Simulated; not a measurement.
Values are calculated unless marked as measured or tabulated.
Numerical settings for neutral lawrencium, [Rn] 5f14 7s2 7p1. Code: a radial shooting solver on a logarithmic mesh with Libxc functionals. Model: scalar-relativistic Kohn-Sham, LDA (Slater exchange, Perdew-Wang correlation), spin-polarised, spherical densities, point nucleus; open shells are filled with parallel spins first (spin-orbit coupling, left out, can overturn this in heavy ions). The defaults (mesh step 0.008 in ln r, mesh end at 40 bohr or more with all orbitals vanishing there, Anderson mixing 0.5 over 9 steps, residual threshold near 1e-9 with the energy settled to 1e-9 hartree or 1e-11 of itself, here a cap of 86 iterations) give E = -37531.155 hartree and 7p at -2.138 eV in 16 iterations. Run on one thread of a shared host, so times are rough (Arm Neoverse V1): 0.45 s of CPU time, 0.45 s wall, 16 iterations on 2728 mesh points. Changes against that run (0 stands for a change within the tolerance of the run):

setting,iterations,converged,E (mhartree),e(7p) (meV),CPU (s)
mesh step in ln r 0.05,16,yes,+0.88,0,0.09
mesh step in ln r 0.012,16,yes,0,0,0.31
mesh step in ln r 0.2,4,no,diverged,-,0.01
mesh end (bohr) 2,13,level above zero,+2.75e+04,+2.35e+05,0.33
mesh end (bohr) 20,16,yes,+0.00257,+0.419,0.43
residual threshold 0.01,10,yes,+0.00153,-0.409,0.33
residual threshold 0.001,10,yes,+0.00153,-0.409,0.33
mixing 1.5,15,yes,0,0,0.45
"linear mixing, mixing 0.8",86,no,+1.36e+05,+1.66e+03,4.7
"linear mixing, mixing 0.05",86,no,-46.8,-14.3,2.3
mixing history 20,19,yes,0,0,0.51
iteration cap 8,8,no,+0.00684,-1.47,0.27

Settled on a wrong energy, with an occupied level pushed above zero by the early mesh end: mesh end (bohr) 2 (+27.5 hartree). Apart from these: no run marked as converged misses the energy by more than 1 mhartree. A mesh that ends early acts as a hard wall.
